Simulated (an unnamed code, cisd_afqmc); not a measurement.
Species: H$_{2}$SO, charge 0, singlet. H2SO (SMILES OS).
wB97X-D3(BJ)/def2-SVP geometry:
```
O
H 1 0.9664
S 1 1.6751 2 107.08
H 3 1.3548 1 98.52 2 92.57
```

Total energies in cc-pV(T+d)Z, 14 correlated electrons, 6 frozen orbitals. UHF or UKS for unpaired electrons; spin-orbit terms are left out. Correlated methods leave the cores frozen. No relativity. The Monte Carlo rows (phaseless AFQMC, CISD trial, step 0.005/hartree) carry one-sigma bars that omit the constraint's bias. Outlying blocks are dropped, and bars are widened where a walk drifts. Over all cases where full CI ran beside it in this data, AFQMC minus full CI had a median of +0.1 mEh and passed +0.4 mEh in a tenth of the cases.

```tsv
method	program	energy (Eh)	minus AFQMC/CISD (mEh)
HF	unnamed code	-473.57411	465.4 ± 0.3
MP2	unnamed code	-473.99846	41.1 ± 0.3
CCSD	unnamed code	-474.02031	19.2 ± 0.3
CCSD(T)	unnamed code	-474.03771	1.8 ± 0.3
AFQMC/CISD	cisd_afqmc	-474.0395 ± 0.0003	0.0
```

The unnamed code is an electronic-structure program.
